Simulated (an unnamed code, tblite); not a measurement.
Cost and result up the ladder for Nb(OEt)5 (C₁₀H₂₅NbO₅) (41 atoms). The state is a singlet with charge 0. Geometry: PBE-D4/def2-SVP.

Cartesian coordinates in Å:
```
Nb -0.008 -0.358 0.194
O 0.412 -2.048 -0.597
C 0.548 -3.038 -1.575
C -0.415 -2.829 -2.741
H 1.603 -3.063 -1.941
H 0.360 -4.028 -1.098
H -0.312 -3.646 -3.484
H -1.462 -2.808 -2.380
H -0.212 -1.867 -3.254
O -0.378 1.459 0.757
C -0.052 2.788 0.453
C 0.645 3.479 1.620
H 0.611 2.788 -0.446
H -0.981 3.344 0.182
H 0.892 4.529 1.362
H 0.000 3.486 2.521
H 1.588 2.954 1.875
O 1.197 0.526 -1.048
C 2.204 0.081 -1.930
C 3.421 -0.469 -1.194
H 1.798 -0.691 -2.625
H 2.505 0.947 -2.564
H 4.213 -0.769 -1.909
H 3.842 0.296 -0.511
H 3.144 -1.356 -0.588
O 0.612 -0.835 1.935
C 0.492 -0.288 3.233
C -0.747 -0.811 3.950
H 1.411 -0.556 3.803
H 0.453 0.824 3.160
H -0.808 -0.397 4.977
H -1.668 -0.520 3.404
H -0.723 -1.917 4.021
O -1.881 -0.568 -0.179
C -2.974 0.325 -0.250
C -3.123 0.918 -1.646
H -3.894 -0.238 0.030
H -2.836 1.140 0.500
H -4.004 1.590 -1.697
H -2.223 1.508 -1.918
H -3.252 0.118 -2.404
```

The unnamed code on 2 threads of AMD EPYC 7R13 on a shared host and a share (18 GiB) of an NVIDIA H100 80GB HBM3; xTB runs through tblite on one thread. Times are rough, summed over both states, and most runs start from the orbitals of an earlier one. PBE0-D4/def2-TZVP serves as the yardstick here, not as an exact answer. The other state is a triplet.

In the def2 sets Nb takes a core potential; there is no spin–orbit coupling. The xTB rows come from tblite. Single mean-field runs in def2-TZVP are fitted with def2-universal-jkfit. HOMO above LUMO, or a gap near zero within one spin, warns that the state may not be the lowest or that an electron is smeared out.

xTB has no spin-polarisation term.

| level | functions | wall time |
| --- | --- | --- |
| GFN2-xTB | 94 | – |
| GFN1-xTB | 119 | – |
| PBE0-D4/def2-TZVP | 655 | 34 s |
| PBE-D4/def2-TZVP | 655 | 35 s |
| r2SCAN-D4/def2-TZVP (with forces) | 655 | 42 s |

Q: Estimate what each level gives for the vertical triplet (eV).

A: 
```
                            level  vertical triplet (eV)  difference from PBE0-D4/def2-TZVP (eV)                                  remarks
                         GFN2-xTB                   3.96                                   -0.58                                        –
                         GFN1-xTB                   3.27                                   -1.27                                        –
                PBE0-D4/def2-TZVP                   4.54                                    0.00                                        –
                 PBE-D4/def2-TZVP                   4.27                                   -0.28  gap within one spin near zero (triplet)
r2SCAN-D4/def2-TZVP (with forces)                   4.38                                   -0.16  gap within one spin near zero (triplet)
```
